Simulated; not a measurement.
Species: the silver ion Ag+. Configuration: [Kr] 4d10.

Method: scalar-relativistic Kohn-Sham, PBEsol, spin-polarised, spherical densities, point nucleus; computed with a radial shooting solver on a logarithmic mesh with Libxc functionals.

Energy parts (eV):
total: -144580.053
kinetic: 150193.140
electron-nucleus: -349184.465
Hartree: 58393.845
exchange-correlation: -3982.573

Orbitals (lengths in bohr, moments of r in powers of bohr; <r^-3> diverges for s and p1/2):
| orbital | occ. | eigenvalue (eV) | <r^-3> |
|---|---|---|---|
| 1s | 2 | -25324.48 | - |
| 2s | 2 | -3735.763 | - |
| 2p | 6 | -3352.316 | 3776 |
| 3s | 2 | -691.2411 | - |
| 3p | 6 | -565.3187 | 674.7 |
| 3d | 10 | -366.5853 | 92.19 |
| 4s | 2 | -103.1841 | - |
| 4p | 6 | -66.7634 | 111.3 |
| 4d | 10 | -15.6430 | 8.578 |
| 5s | 0 | -11.2331 | - |
| 5p | 0 | -6.1687 | 5.868 |

The highest occupied level is 4d at -15.643 eV. The density falls to 0.001 e/bohr^3 at r = 3.58 bohr.

The calculation behind this needed 0.21 s (wall time) on one thread (processor not recorded).
